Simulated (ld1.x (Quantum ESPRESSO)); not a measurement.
**chromium (Cr): PAW pseudisation with PBEsol, scalar-relativistic reference atom.**

The input file (ld1.x (Quantum ESPRESSO) 7.5):

```
&input
   title='Cr', zed=24., rel=1, dft='PBESOL', iswitch=3,
   config='[Ar] 3d4 4s0 4p0',
   nld=3, rlderiv=2.20, eminld=-9.0, emaxld=5.0, deld=0.04
 /
 &inputp
   pseudotype=3, lpaw=.true., tm=.true., lloc=-1, rcloc=1.30,
   nlcc=.true., new_core_ps=.true., rcore=1.15,
   which_augfun='BESSEL', rmatch_augfun=1.50,
   file_pseudopw='Cr.UPF', file_wfcaegen='ae.wfc', file_wfcncgen='nc.wfc', file_beta='beta', file_chi='chi', file_wfcusgen='us.wfc'
 /
6
3S  1  0   2.00   0.00  1.40  1.75  0.0
4S  2  0   0.00   0.00  1.40  1.75  0.0
3P  2  1   6.00   0.00  1.35  1.45  0.0
4P  3  1   0.00   0.00  1.35  1.45  0.0
3D  3  2   4.00   0.00  1.75  2.00  0.0
3D  3  2   0.00  -0.95  1.75  2.00  0.0
 &test
   configts(1)='3s2 3p6 3d4 4s0 4p0'
 /
```

Command:

```bash
ld1.x < Cr.in > Cr.out
```

Resulting log (shortened: banner, matrices, multipoles, cross overlaps and the repeated all-electron block are left out):

```
Program LD1 v.7.5
     --------------------------- All-electron run ----------------------------

     Cr
     scalar relativistic calculation

     atomic number is 24.00
     dft =PBESOL   lsd =0 sic =0 latt =0  beta=0.20 tr2=1.0E-14
     Exchange-correlation= PBESOL
                           (   1   4  10   8   0   0   0)
     mesh =1183 r(mesh) =  99.18097 a.u. xmin = -7.00 dx = 0.01250
     1 Ry =  13.60569312 eV, c = 137.03599908

     n l     nl                  e(Ry)          e(Ha)          e(eV)
     1 0     1S 1( 2.00)      -433.3197      -216.6598     -5895.6142
     2 0     2S 1( 2.00)       -50.5483       -25.2742      -687.7448
     2 1     2P 1( 6.00)       -42.7524       -21.3762      -581.6766
     3 0     3S 1( 2.00)        -6.9736        -3.4868       -94.8804
     3 1     3P 1( 6.00)        -4.8738        -2.4369       -66.3120
     3 2     3D 1( 4.00)        -1.6767        -0.8384       -22.8131
     4 0     4S 1( 0.00)        -1.3541        -0.6770       -18.4228
     4 1     4P 1( 0.00)        -0.9724        -0.4862       -13.2297

     final scf error:  6.4E-15 reached in  27 iterations

     Etot =   -2097.224933 Ry,   -1048.612467 Ha,  -28534.198853 eV

     Ekin =    2118.289394 Ry,    1059.144697 Ha,   28820.795444 eV
     Encl =   -4973.597273 Ry,   -2486.798636 Ha,  -67669.238211 eV
     Eh   =     852.077566 Ry,     426.038783 Ha,   11593.105878 eV
     Exc  =     -93.994621 Ry,     -46.997310 Ha,   -1278.861964 eV

     normalization and overlap integrals

     s(1S/1S) =  1.000000  <r> =   0.0636  <r2> =    0.0054  r(max) =   0.0417
     s(2S/2S) =  1.000000  <r> =   0.2934  <r2> =    0.1017  r(max) =   0.2428
     s(2P/2P) =  1.000000  <r> =   0.2600  <r2> =    0.0832  r(max) =   0.1988
     s(3S/3S) =  1.000000  <r> =   0.8985  <r2> =    0.9318  r(max) =   0.7764
     s(3P/3P) =  1.000000  <r> =   0.9568  <r2> =    1.0786  r(max) =   0.7961
     s(3D/3D) =  1.000000  <r> =   1.2246  <r2> =    1.9298  r(max) =   0.8162
     s(4S/4S) =  1.000000  <r> =   2.6897  <r2> =    8.1964  r(max) =   2.3619
     s(4P/4P) =  1.000000  <r> =   3.2001  <r2> =   11.6410  r(max) =   2.7786

     ------------------------ End of All-electron run ------------------------

     --------------------- Generating PAW atomic setup --------------------

      Generating local potential from pseudized AE potential:
      Matching radius rcloc =   1.3000

      Local pseudo, rcloc= 1.313 Estimated cut-off energy=    13.76 Ry

      Computing core charge for nlcc:

       r > 1.16 : true rho core
      Core charge pseudized with two Bessel functions
      Integrated core pseudo-charge :   0.04
      Wfc-us  3S rcutus= 1.772  Estimated cut-off energy=    17.98 Ry
      Wfc-us  4S rcutus= 1.772  Estimated cut-off energy=    37.38 Ry
      Wfc-us  3P rcutus= 1.451  Estimated cut-off energy=    39.52 Ry
      Wfc-us  4P rcutus= 1.451  Estimated cut-off energy=    72.77 Ry
      Wfc-us  3D rcutus= 2.008  Estimated cut-off energy=    29.20 Ry
      Wfc-us  3D rcutus= 2.008  Estimated cut-off energy=    47.09 Ry

     Required augmentation: BESSEL   radius:    1.500000
     Suggested rho cutoff for augmentation:  43.78 Ry

     Estimated PAW energy = -243.662938 Ryd

     ------------------- End of pseudopotential generation -------------------

     Computing logarithmic derivative in   2.20497
     Computing logarithmic derivative in   2.20497
     Computing the partial wave expansion
     R is outside the sphere for l=    0 j= 0.00
     R is outside the sphere for l=    0 j= 0.00
     R is outside the sphere for l=    1 j= 0.00
     R is outside the sphere for l=    1 j= 0.00
     R is outside the sphere for l=    2 j= 0.00
     R is outside the sphere for l=    2 j= 0.00

     ---------------------- Testing the pseudopotential ----------------------

     Cr
     scalar relativistic calculation

     atomic number is 24.00   valence charge is 14.00
     dft = SLA  PW   PSX  PSC   lsd =0 sic =0 latt =0  beta=0.20 tr2=1.0E-14
     mesh =1183 r(mesh) =  99.18097 xmin = -7.00 dx = 0.01250

     n l     nl             e AE (Ry)        e PS (Ry)    De AE-PS (Ry)
     1 0     3S   1( 2.00)       -6.97358       -6.97358        0.00000
     2 1     3P   1( 6.00)       -4.87384       -4.87384        0.00000
     3 2     3D   1( 4.00)       -1.67673       -1.67674        0.00000
     2 0     4S   1( 0.00)       -1.35405       -1.35405        0.00000
     3 1     4P   1( 0.00)       -0.97237       -0.97236       -0.00001

     eps = 6.2E-15  iter = 11

     Etot =   -2097.224933 Ry,   -1048.612467 Ha,  -28534.198853 eV
     Etotps =  -243.662945 Ry,    -121.831473 Ha,   -3315.203259 eV

     Ekin =     198.148165 Ry,      99.074082 Ha,    2695.943124 eV
     Encl =    -475.330332 Ry,    -237.665166 Ha,   -6467.198627 eV
     Ehrt =     127.513840 Ry,      63.756920 Ha,    1734.914180 eV
     Ecxc =     -93.994619 Ry,     -46.997309 Ha,   -1278.861936 eV
     (Ecc =      -0.020512 Ry,      -0.010256 Ha,      -0.279077 eV)

     ---------------------- End of pseudopotential test ----------------------
```

The ghost test of this file was not conclusive. Its overlap operator is not positive definite in a basis up to 400 Ry (lowest eigenvalue s -0.0020), so the file is unfit for use: the generalised eigenproblem breaks down once the basis is large enough, and its test numbers describe a broken file.

Generation and configuration tests took about 2.1 s on one core of a shared server CPU.

Transferability test of the new file with ld1.x, input:

```
&input
   title='Cr', zed=24., rel=1, dft='PBESOL', iswitch=2,
   config='[Ar] 3d4 4s0 4p0'
 /
 &test
   file_pseudo='Cr.UPF', nconf=8,
   configts(1)='3s2 3p6 3d4 4s0 4p0',
   configts(2)='3s2 3p6 3d5 4s1 4p0',
   configts(3)='3s2 3p6 3d5 4s0 4p0',
   configts(4)='3s2 3p6 3d3 4s0 4p0',
   configts(5)='3s2 3p6 3d5 4s0.5 4p0',
   configts(6)='3s2 3p6 3d2 4s0 4p0',
   configts(7)='3s2 3p6 3d4 4s2 4p0',
   configts(8)='3s2 3p6 3d4 4s1 4p1'
 /
```

```bash
ld1.x < Cr.test.in > Cr.test.out
```

Pseudopotential blocks of its output, shortened (energy terms left out):

```
     ---------------------- Testing the pseudopotential ----------------------

     n l     nl             e AE (Ry)        e PS (Ry)    De AE-PS (Ry)
     1 0     3S   1( 2.00)       -6.97358       -6.97358        0.00000
     2 1     3P   1( 6.00)       -4.87384       -4.87384        0.00000
     3 2     3D   1( 4.00)       -1.67673       -1.67674        0.00000
     2 0     4S   1( 0.00)       -1.35405       -1.35405        0.00000
     3 1     4P   1( 0.00)       -0.97237       -0.97236       -0.00001

     eps = 8.2E-15  iter = 13

     Etot =   -2097.224933 Ry,   -1048.612467 Ha,  -28534.198853 eV
     Etotps =  -243.662945 Ry,    -121.831473 Ha,   -3315.203260 eV

     ---------------------- End of pseudopotential test ----------------------
```

The test run then stopped with an error in new_paw_hamiltonian: “negative rho”.
